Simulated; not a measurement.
Reactions of C2H9FSi2 (`CC([SiH3])[SiH2]F`).

Computed with an electronic-structure code on PBE0-D4/def2-TZVP structures; ΔE is electronic, products minus reactants. CCSD(T)/CBS is the MP2 limit (def2-TZVPP, def2-QZVPP) plus CCSD(T) − MP2 in def2-TZVPP, frozen cores. This one scheme is used for every species. Double bonds are as drawn, so ΔE can hold a change between cis and trans. DFT in def2-TZVPP. For Ga, Ge outer-core shells are correlated without core-valence functions, which leaves a few kJ/mol of doubt a bond. Scalar relativity is left out up to krypton. Each species was taken in one conformer, which may not be the lowest.

```
                                                                          reaction  CCSD(T)/CBS(def2) (eV)
    `CC([SiH3])[SiH2]F` + `N=[CH][GaH][OH]` → `[OH][GaH][SiH2]F` + `CC([SiH3])C=N`                       ?
                           `CC([SiH3])[SiH2]F` + `OBF` → `FBO[SiH3]` + `CC[SiH2]F`                   -0.87
                         `CC([SiH3])[SiH2]F` + `CC=O` → `O=CC[SiH3]` + `CC[SiH2]F`                    0.06
                               `CC([SiH3])[SiH2]F` + H–F → `F[SiH2]F` + `CC[SiH3]`                       ?
  `CC([SiH3])[SiH2]F` + `[NH2][GaH][SiH3]` → `[SiH3][NH][GaH][SiH3]` + `CC[SiH2]F`                   -0.57
               `CC([SiH3])[SiH2]F` + `BN[SiH3]` → `BN([SiH3])[SiH2]F` + `CC[SiH3]`                   -0.55
         `CC([SiH3])[SiH2]F` + `O/C=C/[SiH3]` → `O/C=C/[SiH2][SiH3]` + `CC[SiH2]F`                       ?
                             `CC([SiH3])[SiH2]F` + `SS` → `F[SiH2]SS` + `CC[SiH3]`                   -0.58
`CC([SiH3])[SiH2]F` + `[OH][GeH]([F])[F]` → `[F][GeH]([F])[O][SiH3]` + `CC[SiH2]F`                   -1.01
                                           `CC([SiH3])[SiH2]F` → `F[SiH2]CC[SiH3]`                    0.14
```

Q: Fill in the missing values. (Estimate.)

A: the program gave: `CC([SiH3])[SiH2]F` + `N=[CH][GaH][OH]` → `[OH][GaH][SiH2]F` + `CC([SiH3])C=N`: +0.01 eV; `CC([SiH3])[SiH2]F` + H–F → `F[SiH2]F` + `CC[SiH3]`: -1.47 eV; `CC([SiH3])[SiH2]F` + `O/C=C/[SiH3]` → `O/C=C/[SiH2][SiH3]` + `CC[SiH2]F`: +0.05 eV.

Largest T1 diagnostic: 0.015, for `N=[CH][GaH][OH]`.

Wall times of runs on species here (2 to 14 atoms): PBE0-D4/def2-TZVPP single point (23 runs), 0.15 to 4.7 s each on 2 to 4 threads; PBE0-D4/def2-TZVP relaxation (23 runs), 0.76 s to 1.7 min each on 2 to 4 threads, plus one NVIDIA H100 GPU for one of the runs; MP2/def2-QZVPP single point (17 runs), 6 to 86 s each on 2 to 4 threads; PBE0-D4/def2-TZVP vibrational analysis (17 runs), 1.2 s to 2.8 min each on 2 to 4 threads, plus one NVIDIA H100 GPU for one of the runs. They ran on various AMD EPYC, Arm Neoverse and Intel Xeon processors (where recorded). Some hosts and some GPUs were shared, and the program was a development build.
